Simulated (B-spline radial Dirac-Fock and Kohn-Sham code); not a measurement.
## What relativity does to the binding energies of At⁴¹⁺

System: At⁴¹⁺, configuration [Kr] 4d8.

Both columns are ΔSCF binding energies of the configuration average from a radial B-spline solver: non-relativistic Hartree-Fock with a point nucleus, and Dirac-Fock with a finite nucleus and the Coulomb interaction alone, averaged over the two j levels with weights 2j+1.

| shell | Hartree-Fock (eV) | Dirac-Fock (eV) | shift (eV) | shift (%) |
| --- | --- | --- | --- | --- |
| 1s | 87530.1 | 98126.3 | +10596.17 | +12.11 |
| 2s | 16529.0 | 19414.2 | +2885.28 | +17.46 |
| 2p | 15981.4 | 16969.8 | +988.37 | +6.18 |
| 3s | 5399.7 | 6153.3 | +753.57 | +13.96 |
| 3p | 5142.0 | 5435.2 | +293.25 | +5.70 |
| 4s | 2418.4 | 2663.4 | +244.98 | +10.13 |
| 4p | 2297.8 | 2397.7 | +99.88 | +4.35 |
| 4d | 2085.7 | 2090.1 | +4.39 | +0.21 |

Relativity binds 1s, 2s, 2p, 3s, 3p, 4s, 4p, 4d more strongly, among those listed most of all 2s in relative terms.

Values without a named source are computed, but for edge energies of neutral atoms, which are taken from tables.
